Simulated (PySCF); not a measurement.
PySCF input:

```python
from pyscf import gto, scf, dft

mol = gto.M(
    atom='''
    Cs   -0.00000000   -0.00000000   -0.30204412
    O     0.00000000    0.00000000    2.07655333
    ''',
    basis='def2-tzvpd',
    ecp='def2-tzvp',
    charge=0,
    spin=1,
    symmetry='C2v',
    verbose=4,
)

mf = dft.UKS(mol, xc='bp86').density_fit(auxbasis='def2-universal-jkfit')
mf.grids.level = 3
mf.conv_tol = 1e-9
mf.max_cycle = 100
mf.max_memory = 1500
mf.kernel()
if not mf.converged:
    mf = mf.newton()
    mf.kernel(mf.make_rdm1())
mf.analyze()
```

### Question
Which total energy does the run end on?

### Answer
-95.39761 Eh (BP86/def2-TZVPD).
